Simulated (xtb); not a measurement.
Cl₄Hf, charge -2, singlet, at a GFN2-xTB geometry of the parent state (such geometries of metal compounds can be far from the true shape) (the multiplicity is a formal guess); GFN2-xTB in xtb 6.7.1.

Input for xtb:
```
$ xtb mol.xyz --gfn 2 --chrg -2 --uhf 0 --json

# file mol.xyz
5

Hf     0.00000000     0.00000000    -0.00000000
Cl     1.82374327    -0.59211105    -1.26725200
Cl     0.68133758     0.49595755     2.13830958
Cl    -1.01228908     1.84282251    -0.92835265
Cl    -1.49279177    -1.74666901     0.05729507
```

It wrote (shortened):

```
   ID    Z sym.   atoms
    1   72 Hf     1
    2   17 Cl     2-5

           -------------------------------------------------
          |                Calculation Setup                |
           -------------------------------------------------

           -------------------------------------------------
          |                 G F N 2 - x T B                 |
           -------------------------------------------------

          ...................................................
          :                      SETUP                      :
          :.................................................:
          :  # basis functions                  50          :
          :  # atomic orbitals                  45          :
          :  # shells                           15          :
          :  # electrons                        34          :
          :  max. iterations                   250          :
          :  Hamiltonian                  GFN2-xTB          :
          :  restarted?                      false          :
          :  GBSA solvation                  false          :
          :  PC potential                    false          :
          :  electronic temp.          300.0000000     K    :
          :  accuracy                    1.0000000          :
          :  -> integral cutoff          0.2500000E+02      :
          :  -> integral neglect         0.1000000E-07      :
          :  -> SCF convergence          0.1000000E-05 Eh   :
          :  -> wf. convergence          0.1000000E-03 e    :
          :  Broyden damping             0.4000000          :
          :  net charge                         -2          :
          :  unpaired electrons                  0          :
          ...................................................

 iter      E             dE          RMSdq      gap      omega  full diag
   1    -19.7981845 -0.197982E+02  0.885E+00    0.00       0.0  T
   2    -20.1096351 -0.311451E+00  0.526E+00    0.00       1.0  T
   3    -20.2653677 -0.155733E+00  0.270E+00    0.00       1.0  T
   4    -20.2690547 -0.368701E-02  0.119E+00    0.00       1.0  T
   5    -20.2709072 -0.185246E-02  0.533E-01    0.00       1.0  T
   6    -20.2708077  0.994596E-04  0.277E-01    0.00       1.0  T
   7    -20.2715971 -0.789343E-03  0.160E-02    0.00       2.8  T
   8    -20.2715988 -0.169370E-05  0.952E-03    0.00       4.7  T
   9    -20.2715991 -0.277708E-06  0.247E-03    0.00      18.1  T
  10    -20.2715991 -0.479075E-07  0.146E-04    0.00     306.2  T
  11    -20.2715991 -0.513722E-11  0.502E-05    0.00     891.6  T

   *** convergence criteria satisfied after 11 iterations ***

         :::::::::::::::::::::::::::::::::::::::::::::::::::::
         ::                     SUMMARY                     ::
         :::::::::::::::::::::::::::::::::::::::::::::::::::::
         :: total energy             -20.253870482211 Eh    ::
         :: gradient norm              0.021046814809 Eh/a0 ::
         :: HOMO-LUMO gap              0.000000005990 eV    ::
         ::.................................................::
         :: SCC energy               -20.271591969241 Eh    ::
         :: -> isotropic ES            0.379869935616 Eh    ::
         :: -> anisotropic ES         -0.032084027852 Eh    ::
         :: -> anisotropic XC         -0.025334660205 Eh    ::
         :: -> dispersion             -0.006052659373 Eh    ::
         :: repulsion energy           0.017721487030 Eh    ::
         :: add. restraining           0.000000000000 Eh    ::
         :: total charge              -2.000000000000 e     ::
         :::::::::::::::::::::::::::::::::::::::::::::::::::::

           -------------------------------------------------
          |                Property Printout                |
           -------------------------------------------------

    * Orbital Energies and Occupations

         #    Occupation            Energy/Eh            Energy/eV
[...]
         6        2.0000           -0.1496514              -4.0722
         7        2.0000           -0.1496514              -4.0722
         8        2.0000           -0.1496514              -4.0722
         9        2.0000           -0.1368472              -3.7238
        10        2.0000           -0.1368472              -3.7238
        11        2.0000           -0.1347649              -3.6671
        12        2.0000           -0.1347649              -3.6671
        13        2.0000           -0.1347649              -3.6671
        14        2.0000           -0.1330328              -3.6200
        15        2.0000           -0.1330328              -3.6200
        16        2.0000           -0.1330328              -3.6200
        17        1.0000           -0.0012680              -0.0345 (HOMO)
        18        1.0000           -0.0012680              -0.0345 (LUMO)
        19        0.0000            0.0140732               0.3830
        20        0.0000            0.0140732               0.3830
        21        0.0000            0.0140732               0.3830
        22                          0.2714775               7.3873
        23                          0.3503640               9.5339
        24                          0.3503641               9.5339
        25                          0.3503641               9.5339
        26                          0.3503972               9.5348
        27                          0.3503972               9.5348
        28                          0.3504034               9.5350
       ...                                ...                  ...
        45                          0.9758051              26.5530
      -------------------------------------------------------------
                  HL-Gap            0.0000000 Eh            0.0000 eV
             Fermi-level           -0.0012681 Eh           -0.0345 eV

     #   Z          covCN         q      C6AA      α(0)
     1  72 Hf       2.922     0.245   175.895    28.553
     2  17 Cl       0.731    -0.561   117.698    16.594
     3  17 Cl       0.731    -0.561   117.698    16.594
     4  17 Cl       0.731    -0.561   117.698    16.594
     5  17 Cl       0.731    -0.561   117.698    16.594

 Mol. C6AA /au·bohr⁶  :       3152.504703
 Mol. C8AA /au·bohr⁸  :     214514.356092
 Mol. α(0) /au        :         94.929391

Wiberg/Mayer (AO) data.
largest (>0.10) Wiberg bond orders for each atom

 ---------------------------------------------------------------------------
     #   Z sym  total        # sym  WBO       # sym  WBO       # sym  WBO
 ---------------------------------------------------------------------------
     1  72 Hf   2.667 --     5 Cl   0.667     4 Cl   0.667     2 Cl   0.667
                             3 Cl   0.667
     2  17 Cl   0.780 --     1 Hf   0.667
     3  17 Cl   0.780 --     1 Hf   0.667
     4  17 Cl   0.780 --     1 Hf   0.667
     5  17 Cl   0.780 --     1 Hf   0.667
 ---------------------------------------------------------------------------

Topologies differ in total number of bonds
Writing topology from bond orders to xtbtopo.mol

molecular dipole:
                 x           y           z       tot (Debye)
 q only:       -0.000      -0.000      -0.000
   full:        0.000      -0.000      -0.000       0.000
molecular quadrupole (traceless):
                xx          xy          yy          xz          yz          zz
 q only:       -0.000       0.000       0.000      -0.000      -0.000      -0.000
  q+dip:       -0.000       0.000       0.000      -0.000      -0.000      -0.000
   full:        0.000       0.000       0.000       0.000      -0.000      -0.000

           -------------------------------------------------
          | TOTAL ENERGY              -20.253870482211 Eh   |
          | GRADIENT NORM               0.021046814809 Eh/α |
          | HOMO-LUMO GAP               0.000000005990 eV   |
           -------------------------------------------------

normal termination of xtb
```
